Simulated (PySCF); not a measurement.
**Frontier orbitals and the lowest excitations**

Species: C4H9OPS.
SMILES with atom numbers: `[O:1]=[PH:2]1[CH2:3][CH2:4][S:5][CH2:6][CH2:7]1` (hydrogens: H8 on P2; H9, H10 on C3; H11, H12 on C4; H13, H14 on C6; H15, H16 on C7)

Geometry (GFN2-xTB, Å), atoms numbered from 1 in this order:
```
atom  x, y, z in Å
O1    -0.1701   -2.5977   -1.0545
P2    -0.0234   -1.1626   -0.8198
C3    -1.5091   -0.3475   -0.1317
C4    -1.2916    1.1281    0.1370
S5    -0.0415    1.3982    1.4320
C6     1.4258    0.7877    0.5451
C7     1.3538   -0.7054    0.2941
H8     0.2429   -0.4098   -1.9691
H9    -2.3268   -0.5049   -0.8426
H10   -1.7637   -0.8830    0.7890
H11   -2.2009    1.5993    0.5102
H12   -0.9610    1.6535   -0.7606
H13    1.5043    1.3443   -0.3903
H14    2.2734    1.0396    1.1825
H15    2.2793   -1.0743   -0.1607
H16    1.2010   -1.2566    1.2279
```

Computed with TDDFT CAM-B3LYP/def2-SVPD, vertical, gas phase, core orbitals frozen in the response in PySCF.

Kohn–Sham orbitals with the atoms that hold most of them (Löwdin shares over 4%, at most four atoms; ? is withheld):

```json
{"orbital": "LUMO+2", "ε (eV)": "1.25", "atoms": "S5 50%, H8 9%, P2 5%, H13 4%"}
{"orbital": "LUMO+1", "ε (eV)": "1.02", "atoms": "S5 25%, C4 9%, C6 9%, H11 7%"}
{"orbital": "LUMO", "ε (eV)": "0.96", "atoms": "?"}
{"orbital": "HOMO", "ε (eV)": "-8.24", "atoms": "?"}
{"orbital": "HOMO-1", "ε (eV)": "-9.17", "atoms": "O1 56%, P2 15%, C3 9%, C7 9%"}
{"orbital": "HOMO-2", "ε (eV)": "-9.40", "atoms": "O1 63%, P2 18%, H8 9%"}
{"orbital": "HOMO-3", "ε (eV)": "-10.49", "atoms": "S5 53%, C4 13%, C6 13%"}
```

Q: Which atoms hold the HOMO, and with what shares?

A: S5 (bonded to 2 C) 70%; C6 (bonded to C, S and 2 H) 8%; C4 (bonded to C, S and 2 H) 8%. By element: sulfur 70%, carbon 17% or more.

Q: Give the leading atoms of the LUMO.

A: S5 (bonded to 2 C) 55%; C6 (bonded to C, S and 2 H) 6%; C4 (bonded to C, S and 2 H) 6%; H14 (bonded to C) 5%. By element: sulfur 55%, carbon 12% or more, hydrogen 5% or more.

Q: The HOMO–LUMO gap is 9.20 eV. Where does the response calculation put the lowest singlet, and from which orbitals?

A: S1 is at 5.56 eV (f = 0.0007), 3.64 eV below the gap, made of HOMO→LUMO (76%), HOMO→LUMO+5 (10%), HOMO→LUMO+7 (8%). 

Q: One configuration dominates each of S1 and S2. Which, and how do the shares of the two leading atoms of either orbital change from the occupied to the empty one?

A: 
- S1 (5.56 eV, f 0.0007), HOMO→LUMO (76%): S5 70% → 55%, C6 8% → 6%
- S2 (6.27 eV, f 0.027), HOMO→LUMO+1 (73%): S5 70% → 25%, C6 8% → 9%, C4 8% → 9%

Löwdin shares depend on the basis, the more so with diffuse functions.

One conformer stands for the species.

Time and hardware: the TDDFT CAM-B3LYP/def2-SVPD run behind this (16 atoms in its input) needed 1.7 min on one thread (processor not recorded).
